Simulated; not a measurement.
The table gives one normalised radial function P(r) = r R(r) of Ac+ in [Rn] 6d1 7p1 (r in bohr). Calculated with a radial shooting solver on a logarithmic mesh with Libxc functionals: scalar-relativistic Kohn-Sham, PBE, spin-unpolarised, spherical densities, point nucleus.

r,P
0.001771,0.0001
0.002458,0.0002
0.003385,0.0005
0.0047,0.0012
0.006524,0.0030
0.009056,0.0069
0.01257,0.0157
0.01731,0.0341
0.02403,0.0719
0.03336,0.1412
0.04632,0.2498
0.0643,0.3791
0.08854,0.4501
0.1229,0.3301
0.1706,-0.0651
0.2369,-0.5341
0.3262,-0.5958
0.4528,0.0064
0.6286,0.8470
0.8726,1.1856
1.211,0.8614
1.668,0.3787
2.316,0.0931
3.215,0.0113
4.463,0.0006
6.195,0.0000
8.531,0.0000
11.84,0.0000
16.44,0.0000

Which n and l does it have? It may be an empty orbital.

Answer. n = 5, l = 2: the number of nodes gives n - l - 1 = 2, the rise at small r (about r^(l+1), flatter next to the nucleus through relativity) gives l, and the extent must fit the shell. The curve is that of 5d. 5d: eigenvalue -87.226 eV, 2 radial nodes at r = 0.163, 0.452 bohr, <r> = 0.960 bohr, 90 % of the charge inside 1.40 bohr.

Time and hardware: the calculation behind this took 0.21 s on one thread (processor not recorded).
